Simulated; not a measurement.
mer-MnCl3(THF)3 (C₁₂H₂₄Cl₃MnO₃). Total charge 0; quintet. Geometry PBE-D4/def2-SVP, basis def2-TZVP.

```
atom   x (Å)   y (Å)   z (Å)
 Mn1  -0.554   0.128  -0.049
 Cl2  -0.569   2.075   1.124
 Cl3  -0.349  -1.906  -1.073
 Cl4  -2.606   0.465  -0.858
  O5   1.380  -0.150   0.626
  C6   2.487  -0.550  -0.234
  C7   3.732  -0.370   0.633
  C8   3.185  -0.573   2.054
  C9   1.841   0.138   1.975
 H10   2.458   0.089  -1.138
 H11   2.303  -1.601  -0.536
 H12   4.533  -1.085   0.362
 H13   4.141   0.656   0.524
 H14   3.042  -1.653   2.267
 H15   3.839  -0.150   2.841
 H16   1.064  -0.231   2.670
 H17   1.924   1.239   2.090
 O18  -1.174  -0.911   1.967
 C19  -1.257  -2.346   2.060
 C20  -2.693  -2.672   1.638
 C21  -3.494  -1.420   2.087
 C22  -2.408  -0.428   2.548
 H23  -1.056  -2.645   3.116
 H24  -0.481  -2.766   1.394
 H25  -2.725  -2.777   0.536
 H26  -3.059  -3.613   2.092
 H27  -4.063  -0.998   1.238
 H28  -4.205  -1.641   2.908
 H29  -2.546   0.612   2.201
 H30  -2.292  -0.431   3.656
 O31   0.365   1.169  -1.932
 C32   0.283   2.623  -1.992
 C33   0.153   2.965  -3.473
 C34  -0.630   1.755  -3.998
 C35   0.019   0.609  -3.232
 H36   1.184   3.040  -1.498
 H37  -0.607   2.945  -1.412
 H38  -0.363   3.932  -3.634
 H39   1.151   3.025  -3.959
 H40  -1.700   1.833  -3.712
 H41  -0.568   1.624  -5.096
 H42  -0.641  -0.262  -3.063
 H43   0.957   0.258  -3.720
```

```
run  HOMO (eV)  LUMO (eV)
  A      -6.80      -3.99
  B      -5.79      -4.29
  C      -6.89      -3.65
  D      -5.20      -3.99
  E      -7.19      -3.62
  F      -5.25      -4.20
```

B3LYP takes the VWN-RPA correlation. HSE06 is defined as in plane-wave codes, on full-range PBE exchange. Single mean-field runs in def2-TZVP are fitted with def2-universal-jkfit.

HOMO and LUMO are taken over both spins.

**Question.** The runs used B3LYP, HSE06, LDA (SPW92), PBE, PBE0, r2SCAN. Estimate which is which.

**Answer.** A HSE06 (range-separated); B r2SCAN (0 % exact exchange); C B3LYP (20 % exact exchange); D PBE (0 % exact exchange); E PBE0 (25 % exact exchange); F LDA (SPW92) (0 % exact exchange). Exact exchange lowers occupied and raises empty levels; among semilocal functionals meta-GGAs tend to open the gap a little, and such runs are hard to tell apart. The gap grows from 1.05 eV (LDA (SPW92)) to 3.57 eV (PBE0).

Run times: 6 timed runs behind this (inputs of 43 atoms) took 7.5 to 13 s of wall time each (median 8.8 s), on one NVIDIA H100 GPU, with 2 threads of AMD EPYC 7R13. Of these: PBE-D4/def2-TZVP single point, 7.5 s. Launch command: `dft run in.yaml --threads 2 --pin off --events-out ev --progress --plain --max-ram 22528MiB --backend cuda --devices 0, --max-vram 18GiB`. The hosts and some GPUs were shared, and the program was a development build.
